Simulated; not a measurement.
Reactions of CH3ClF2Sn, SMILES `[CH3][Sn]([F])([F])[Cl]`.

Calculated with an electronic-structure code (gas phase, PBE0-D4/def2-TZVP geometries, no zero-point term in ΔE). CBS: MP2 limit from def2 TZ/QZ plus the TZ coupled-cluster correction, frozen cores. This one scheme is used for every species. def2 core potentials past Kr. For Br, Ga, I, Sn outer-core shells are correlated without core-valence functions, which leaves a few kJ/mol of doubt a bond. Scalar relativity is left out up to krypton. Close contacts that the SMILES don't draw, and that count in the energies: Br···B 2.28 Å in `BC(F)Br`.

Q: Order these by ΔE at CCSD(T)/CBS, lowest first. (Estimate.)
A. `[CH3][Sn]([F])([F])[Cl]` + H–F → `[F][Sn]([F])([F])[Cl]` + CH₄
B. `[CH3][Sn]([F])([F])[Cl]` + `BC(F)Br` → `[F][Sn]([F])([Cl])[Br]` + `BC(C)F`
C. `[CH3][Sn]([F])([F])[Cl]` → F₂ + `[CH3][Sn][Cl]`
D. `[CH3][Sn]([F])([F])[Cl]` + HBr → `[CH3][Sn]([F])([F])[Br]` + HCl
E. `[CH3][Sn]([F])([F])[Cl]` + HI → `[F][Sn]([F])([Cl])[I]` + CH₄
F. `[CH3][Sn]([F])([F])[Cl]` + `[F][GaH][Br]` → `[CH3][Sn]([F])([F])[Br]` + `[F][GaH][Cl]`
G. `[CH3][Sn]([F])([F])[Cl]` + SiH₄ → `[CH3][Sn]([F])([F])[SiH3]` + HCl
H. `[CH3][Sn]([F])([F])[Cl]` + CH₄ → `[CH3][Sn]([CH3])([F])[F]` + HCl

A: E (-23.9 kcal/mol), B (-17.5 kcal/mol), A (-5.8 kcal/mol), D (-3.7 kcal/mol), F (-1.1 kcal/mol), G (+14.1 kcal/mol), H (+22.7 kcal/mol), C (+166.4 kcal/mol).

Largest T1 diagnostic: 0.014, for `[F][Sn]([F])([F])[Cl]`.

Wall times of runs on species here (2 to 11 atoms): PBE0-D4/def2-TZVP relaxation (19 runs), 0.65 to 39 s each on 2 to 4 threads, plus one NVIDIA H100 GPU for 3 of the runs; PBE0-D4/def2-TZVP vibrational analysis (17 runs), 1.2 s to 2.6 min each on 2 to 4 threads, plus one NVIDIA H100 GPU for one of the runs. They ran on various AMD EPYC and Arm Neoverse processors (where recorded). Some hosts and some GPUs were shared, and the program was a development build.
